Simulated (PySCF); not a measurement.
All of these have the formula C6H10O2. Computed with TDDFT PBE0/def2-SVPD, vertical, gas phase, core orbitals frozen in the response (PySCF). Geometries: GFN2-xTB; one conformer of each isolated species. Triplets are in the Tamm–Dancoff approximation.

Question: Rank by computed lowest singlet excitation energy, lowest first.
A. `C=CCOCC(C)=O`
B. `CCC(=O)OC1CC1`
C. `C/C=C(/C)CC(=O)O`
D. `C=C(COC)C(C)=O`

Answer: D (3.69 eV), A (4.16 eV), C (5.48 eV), B (6.02 eV).

```tsv
SMILES	S1 (eV)	T1 (eV)	gap (eV)	f (S1)	first f ≥ 0.01 (nm)	HOMO (eV)	S1 mainly
C=C(COC)C(C)=O	3.69	3.19	5.50	0.001	217	-7.28	H→L (84%)
C=CCOCC(C)=O	4.16	3.59	6.31	0.000	185	-7.15	H→L (93%)
C/C=C(/C)CC(=O)O	5.48	4.07	6.65	0.059	226	-6.89	H→L (69%)
CCC(=O)OC1CC1	6.02	5.48	8.12	0.001	174	-7.87	H-1→L (93%)
```

H and L stand for HOMO and LUMO.

- `C=C(COC)C(C)=O`: Löwdin shares by element: HOMO oxygen 59%, carbon 16% or more (atoms not listed hold the other 25%); LUMO carbon 61% or more, oxygen 22% or more (atoms not listed hold the other 17%).
- `C=CCOCC(C)=O`: Löwdin shares by element: HOMO oxygen 60%, carbon 20% or more (atoms not listed hold the other 19%); LUMO carbon 53% or more, oxygen 31% or more (atoms not listed hold the other 16%).
- `C/C=C(/C)CC(=O)O`: Löwdin shares by element: HOMO carbon 73% or more (atoms not listed hold the other 27%); LUMO carbon 49% or more, oxygen 19% or more (atoms not listed hold the other 32%).
- `CCC(=O)OC1CC1`: Löwdin shares by element: HOMO carbon 50% or more, oxygen 28% or more (atoms not listed hold the other 22%); LUMO carbon 44% or more, oxygen 37% (atoms not listed hold the other 19%).

Run times: 4 timed runs behind this (TDDFT PBE0/def2-SVPD; inputs of 18 atoms) took 54 s to 1.9 min of wall time each, on one thread of Arm Neoverse V1 (where recorded). Some hosts were shared with other jobs.
